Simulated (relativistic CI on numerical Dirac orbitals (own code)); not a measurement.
# Es61+: q coefficients and field-shift factors

These numbers are calculated, not measured: Dirac-Coulomb-Breit CI, separate exchange-only KLI orbitals for each configuration, derivatives by finite differences, unscaled Slater integrals, QED left out (own radial code, finite nucleus).

CI space (outside the closed core [Ar] 3d10): 4s2 4p6 4d2, 4s2 4p6 4d 4f, 4s2 4p5 4d3, 4s 4p6 4d2 4f, 4s2 4p6 4f 5s, 4s2 4p6 4f2, 4s 4p6 4f3, 4p6 4d4, 4p5 4d5. Double excitations out of closed p, d and f shells are left out; levels of such configurations are missing from the list, as are those of other unlisted configurations, and high levels can miss mixing partners.

With x = (α/α₀)² − 1 an excitation energy changes as ω = ω₀ + qx; K = 2q/ω₀ is the relative enhancement. Terms are leading LS components, so labels can repeat. The field-shift factor is F = δν/δ⟨r²⟩ for the transition from the lowest level.

Lowest level 4s2 4p6 4d2 3F_2.

| Level | ω₀ (cm⁻¹) | q (cm⁻¹) | K | F (GHz/fm²) |
| --- | --- | --- | --- | --- |
| 4s2 4p6 4d2 3P_0 | 110121 | 8913 | 0.162 | 2.09 |
| 4s2 4p6 4d2 3F_3 | 683792 | 729800 | 2.13 | 83.7 |
| 4s2 4p6 4d2 3P_2 | 732558 | 729800 | 1.99 | 85.2 |
| 4s2 4p6 4d2 3P_1 | 752447 | 733200 | 1.95 | 86 |
| 4s2 4p6 4d2 1G_4 | 754917 | 730800 | 1.94 | 85.9 |
| 4s2 4p6 4d2 3F_4 | 1407196 | 1.459e+06 | 2.07 | 169 |
| 4s2 4p6 4d2 1D_2 | 1446218 | 1.463e+06 | 2.02 | 170 |
| 4s2 4p6 4d2 1S_0 | 1553629 | 1.462e+06 | 1.88 | 170 |
| 4s2 4p5 4d3 3D°_2 | 2047276 | 177400 | 0.173 | 97.2 |
| 4s2 4p5 4d3 5D°_1 | 2082497 | 192600 | 0.185 | 103 |
| 4s2 4p5 4d3 3P°_0 | 2092424 | 176300 | 0.168 | 104 |
| 4s2 4p5 4d3 3F°_3 | 2107368 | 175000 | 0.166 | 95.4 |
| 4s2 4p5 4d3 5F°_3 | 2674409 | 899900 | 0.673 | 177 |

At this charge energies of transitions that change n are usually good to better than 1 %, and those within a shell (Δn = 0) to a few per cent.
